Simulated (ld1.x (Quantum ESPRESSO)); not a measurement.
## Pseudopotential generation for tin (Sn): RRKJ, Wu–Cohen, fully relativistic.

Input for ld1.x (Quantum ESPRESSO) 7.5:

```
&input
   title='Sn', zed=50., rel=2, dft='WC', iswitch=3,
   config='[Kr] 4d10 5s2 5p2 5d-2', rel_dist='average',
   nld=5, rlderiv=2.25, eminld=-3.0, emaxld=5.0, deld=0.02
 /
 &inputp
   pseudotype=2, tm=.false., lloc=0,
   nlcc=.false.,
   file_pseudopw='Sn.UPF', file_wfcaegen='ae.wfc', file_wfcncgen='nc.wfc', file_beta='beta', file_chi='chi'
 /
3
5P  2  1   2.00   0.00  1.85  1.85  0.0
5D  3  2  -2.00   0.45  2.05  2.05  0.0
5S  1  0   2.00   0.00  1.95  1.95  0.0
 &test
   configts(1)='5s2 5p2'
 /
```

Command:

```bash
ld1.x < Sn.in > Sn.out
```

Resulting log (shortened: banner, matrices, multipoles, cross overlaps and the repeated all-electron block are left out):

```
[... start of the log left out ...]
     s(3D/3D) =  1.000000  <r> =   0.3162  <r2> =    0.1186  r(max) =   0.2530
     s(4D/4D) =  1.000000  <r> =   1.0916  <r2> =    1.4190  r(max) =   0.8829
     s(4D/4D) =  1.000000  <r> =   1.1065  <r2> =    1.4591  r(max) =   0.8940
     s(5S/5S) =  1.000000  <r> =   2.3914  <r2> =    6.5349  r(max) =   2.0147
     s(5P/5P) =  1.000000  <r> =   3.1126  <r2> =   11.3442  r(max) =   2.4608
     s(5P/5P) =  1.000000  <r> =   3.2664  <r2> =   12.5125  r(max) =   2.5869

     ------------------------ End of All-electron run ------------------------

     --------------------- Generating NC pseudopotential ---------------------

      Generating local pot.: lloc=0, matching radius rcloc =   1.9500

     Fully relativistic calculation: |psi|^2

     Wfc 5P LC norm =  0.99995889 SC norm =  0.00004079 missing  0.00000032

     Wfc 5P LC norm =  0.99996281 SC norm =  0.00003116 missing  0.00000604

      Wfc   5P  rcut= 1.846  Estimated cut-off energy=       49.55 Ry
      This function has    0 nodes for 0 < r <    1.846

      Wfc   5P  rcut= 1.846  Estimated cut-off energy=       49.30 Ry
      This function has    0 nodes for 0 < r <    1.846
     Message from routine compute phi:
     negative determinant

      ld=   1.399060 f2ae -0.530366 faenor  0.244676
           2        1244        1243   100.78373611682032

 %%%%%%%%%%%%%%%%%%%%%%%%%%%%%%%%%%%%%%%%%%%%%%%%%%%%%%%%%%%%%%%%%%%%%%%%%%%%%%
     Error in routine compute_chi (1):
     n is too large
 %%%%%%%%%%%%%%%%%%%%%%%%%%%%%%%%%%%%%%%%%%%%%%%%%%%%%%%%%%%%%%%%%%%%%%%%%%%%%%

     stopping ...
```

The run stopped because the Bessel-function wave could not be built (negative determinant in compute_phi), and the routine for χ then failed on it.

The run took about 0.14 s on one core of a shared server CPU.
